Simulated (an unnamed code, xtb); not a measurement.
One start, two levels: GeH3O3 (intended: SMILES [OH][Ge]([OH])[OH]), all coordinates scaled by 1.25.

```xyz
7

O      1.0940    -1.7669    -0.0265
Ge     0.3825     0.2465     0.6890
O     -1.8417     0.0036     0.8778
O      0.6365     1.6209    -1.0742
H      0.4866    -2.6834     0.4407
H     -2.4678     1.0036     0.6934
H      1.7099     1.5756    -1.6002
```
Charge 0, spin multiplicity 2.

With GFN2-xTB as run in xtb the first stationary point (minimum) lies 4.33 eV below the start; the intended bonds are there; point group C3.

Q: What does PBE0/def2-TZVP, unrestricted as run in the unnamed code give from the same start?

A: The same connectivity: the first stationary point (minimum) lies 6.31 eV below the start; the intended bonds are there; point group C3.
Bonds (Å): O1–Ge2 1.778, O1–H5 0.962, Ge2–O3 1.778, Ge2–O4 1.778, O3–H6 0.962, O4–H7 0.962; angles (°): Ge2–O1–H5 112.6, O1–Ge2–O3 106.7, O1–Ge2–O4 106.7, O3–Ge2–O4 106.7, Ge2–O3–H6 112.6, Ge2–O4–H7 112.6. GFN2-xTB: This xTB method has no spin polarisation; the multiplicity only sets the occupations.
PBE0: <S²> = 0.75. Bonds are judged by distance (1.2 times the sum of covalent radii, 1.32 for bridging hydrogen, 1.5 where pieces are held stiffly; atoms across a flat four-ring of two O, N, S or halogen bridges, and doubly bridged s-block atoms, are not joined).
